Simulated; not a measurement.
Question: Coherent X-ray form factor from a spherical all-electron density. All-electron calculation, scalar-relativistic Kohn-Sham, SCAN, spin-polarised, spherical densities, finite nucleus; meta-GGA in the generalised Kohn-Sham scheme; Fermi nuclear charge, rms radius of each element as measured or else 0.836 A^(1/3) + 0.57 fm. Program: a radial shooting solver on a logarithmic mesh with Libxc functionals.

sin(theta)/lambda (1/angstrom),f0 (electrons)
0.05,74.816
0.1,74.269
0.15,73.376
0.2,72.159
0.25,70.654
0.3,68.898
0.4,64.813
0.5,60.268
0.6,55.605
0.8,46.916
1,39.840
1.25,33.166
1.5,28.057
2,20.514

The species is in the configuration that NIST lists as its ground one. Which atom or ion scatters so?

Answer: The mendelevium ion Md26+, [Xe] 4f14 5d7. Extrapolating in s^2 from the first two rows gives f0(0) = 75.0, near the electron count 75; among species with that count, the fall with angle is slower the higher Z, and the table is that of Z = 101; from so few rows the species is fixed only to a neighbour or two.

Cost: the run behind this took 0.28 s of wall time on one thread (processor not recorded).
